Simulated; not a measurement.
Consider the substitution at a C–O bond: `CO[Si](F)(Cl)Cl` + `CB(O)F` → `COB(C)F` + `O[Si](F)(Cl)Cl`.

Computed with an electronic-structure code on PBE0-D4/def2-TZVP structures; ΔE is electronic, products minus reactants. CCSD(T)/CBS adds triple-zeta CCSD(T) − MP2 to the extrapolated MP2 energy (def2 sets, frozen cores). DFT in def2-TZVPP. B3LYP here is the variant with VWN-RPA as its local correlation; programs differ in this. HSE06 is defined as in plane-wave codes. One conformer a species, not always the lowest.

`CO[Si](F)(Cl)Cl`:

Cartesian coordinates in Å:
```
C -1.243 0.704 0.118
O -0.366 -0.311 0.579
Si 1.045 -0.722 -0.063
F 0.854 -1.337 -1.507
Cl 1.887 -2.115 1.121
Cl 2.261 0.885 -0.277
H -2.058 0.784 0.837
H -1.653 0.447 -0.861
H -0.727 1.665 0.054
```

`CB(O)F`:

Z-matrix (Å, degrees):
```
C
B 1 1.558
H 1 1.094 2 110.3
H 1 1.090 2 112.6 3 121.6
H 1 1.094 2 110.2 3 -116.8
O 2 1.353 1 122.1 3 -121.7
F 2 1.343 1 119.9 3 58.3
H 6 0.962 2 112.8 1 -180.0
```

`COB(C)F`:

```xyz
11

C     1.462   -0.106   -0.728
O     0.178    0.156   -1.243
B    -0.938    0.207   -0.487
C    -1.011   -0.009    1.065
F    -2.055    0.469   -1.169
H     1.852   -1.015   -1.191
H     2.122    0.726   -0.984
H     1.457   -0.234    0.357
H    -0.628   -0.994    1.351
H    -2.036    0.073    1.428
H    -0.403    0.726    1.600
```

`O[Si](F)(Cl)Cl`:

Z-matrix (Å, degrees):
```
Si
F 1 1.579
Cl 1 2.026 2 106.6
O 1 1.612 2 111.1 3 121.9
Cl 1 2.011 2 108.3 3 -119.9
H 4 0.959 1 118.9 2 -75.5
```

(1) Is it downhill or uphill in electronic energy at CCSD(T)/CBS, and by how much? (Best estimate.)

(2) What do these levels give: LDA (SPW92), r2SCAN-D4, ωB97X-V, B3LYP, r2SCAN0, HSE06, RPA@PBE/def2-TZVPP, CCSD(T)/def2-SVP, MP2/def2-TZVPP, CCSD/def2-TZVPP, MP2/def2-QZVPP, HF/CBS(def2)? (An estimate is asked.)

Largest T1 diagnostic among the species: 0.012.

Answers

(1) The program gave: Uphill: ΔE = +1.9 kcal/mol.

(2) Computed: LDA (SPW92) 0.8, r2SCAN-D4 1.7, ωB97X-V 2.1, B3LYP 2.0, r2SCAN0 1.7, HSE06 1.7, RPA@PBE/def2-TZVPP 2.2, CCSD(T)/def2-SVP 3.8, MP2/def2-TZVPP 2.2, CCSD/def2-TZVPP 2.1, MP2/def2-QZVPP 2.1, HF/CBS(def2) 2.6 kcal/mol.

Leaving LDA and LC-ωPBE aside and taking each functional with its dispersion term where it has one, the values, not all of them listed here, spread over 0.7 kcal/mol, from r2SCAN-D4 to BHLYP-D4. LDA lies −0.8 kcal/mol from PBE without D4. At CCSD(T), def2-SVP lies +1.9 kcal/mol from the extrapolated value and def2-TZVPP +0.2 kcal/mol.

Wall-clock times of runs on species here (6 to 11 atoms): PBE0-D4/def2-TZVPP single point (4 runs), 2.4 to 4 s each; CCSD(T)/def2-SVP single point (4 runs), 3.2 to 5.5 s each; r2SCAN-D4/def2-TZVPP single point (4 runs), 2.9 to 6 s each; MP2/def2-QZVPP single point (4 runs), 14 to 23 s each; PBE0-D4/def2-TZVP relaxation (4 runs), 23 to 54 s each; PBE0-D4/def2-TZVP vibrational analysis (4 runs), 1.7 to 2.2 min each. They ran on 2 to 4 threads of Arm Neoverse V1 (where recorded). Some hosts were shared, and the program was a development build.
